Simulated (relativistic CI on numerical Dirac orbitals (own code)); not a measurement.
Computed by Dirac-Coulomb-Breit CI, orbitals from a KLI potential per configuration, model QED, unscaled Slater integrals (own radial code, finite nucleus).

The strongest absorption lines from the ground level of an ion, among the configurations computed and to levels below about 5120 eV (vacuum wavelength in Å, gf): 2.4335 (1.2), 2.4384 (1.2), 2.4416 (1.3), 2.6305 (0.99), 2.6313 (0.75), 2.6354 (0.5), 11.187 (1.9), 11.665 (1.3).

Which ion is it?
A. Ds LXXXVI
B. Cm LXXII
C. Ds LXXXIV
D. Lr LXXIX

A. Ds LXXXVI has 25 electrons and the ground level 3s2 3p6 3d7 4F_9/2; the strongest line goes to 3s2 3p5 3d8 2F°_7/2. The pattern of lines fixes the number of electrons, and along that sequence the line energies rise steadily with the charge (about as its square where n changes within one kind of shell, about linearly where n is kept but much faster in heavy ions where fine structure, which grows about as Z⁴, sets the gap, and irregularly where shells cross), which fixes Z. Configurations outside the model, such as inner-shell arrays, can give stronger lines. At this charge energies of transitions that change n are usually good to better than 1 %, and those within a shell (Δn = 0) to a few per cent.

LS names give the leading component of a level, which can be under half, so a name can repeat, a term be missing and a line seem to break the LS rules.

Timing: the run behind this needed 1.1 s of wall time on one thread (processor not recorded).
